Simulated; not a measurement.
Dispersion coefficients C6 (hartree bohr^6) between ground-configuration atoms and ions, from the Casimir-Polder integral (3/pi) of alpha_A(iw) alpha_B(iw). All-electron calculation, scalar-relativistic Kohn-Sham, LDA (Slater exchange, Perdew-Wang correlation), spin-polarised, spherical densities, finite nucleus; open shells are filled with parallel spins first (spin-orbit coupling, left out, can overturn this in heavy ions); Fermi nuclear charge, rms radius of each element as measured or else 0.836 A^(1/3) + 0.57 fm. Program: a radial shooting solver on a logarithmic mesh with Libxc functionals. Response by self-consistent Sternheimer equations with the Hartree and adiabatic LDA kernel, the relativistic mass of each level held fixed and spin-orbit coupling left out. For heavy and open-shell atoms this level of theory can miss by tens of per cent.

C6,As,Md2+,Pb,No+,Rb,H,Hg,Ho,Cu+
As,282.1,,,,,,,,
Md2+,117.9,66.01,,,,,,,
Pb,460.7,186.6,768.4,,,,,,
No+,307.1,132.3,509.5,341.7,,,,,
Rb,817.6,274.7,1477,950.1,3894,,,,
H,52.58,21.56,85.62,56.87,151.1,9.819,,,
Hg,302.2,134.8,491.3,331.5,848.8,56.09,328.1,,
Ho,690.8,250.3,1197,779.7,2647,128.2,723.9,1999,
Cu+,84.88,41.81,136.3,93.86,220.0,15.67,94.14,193.1,27.94

Static polarisabilities (bohr^3): As ([Ar] 3d10 4s2 4p3) 33.23, Md2+ ([Rn] 5f13) 9.228, Pb ([Hg] 6p2) 66.84, No+ ([Rn] 5f14 7s1) 41.62, Rb ([Kr] 5s1) 280.2, H (1s1) 6.060, Hg ([Hg]) 33.77, Ho ([Xe] 4f11 6s2) 140.1, Cu+ ([Ar] 3d10) 8.170. The combination rule 2 Ca Cb / ((alpha_b/alpha_a) Ca + (alpha_a/alpha_b) Cb) gives 120.8 for No+-Md2+, against 132.3 from the integral.

Cost: 9 timed runs behind this took 0.05 to 3.4 s of wall time each (median 1.9 s), on one thread (processor not recorded).
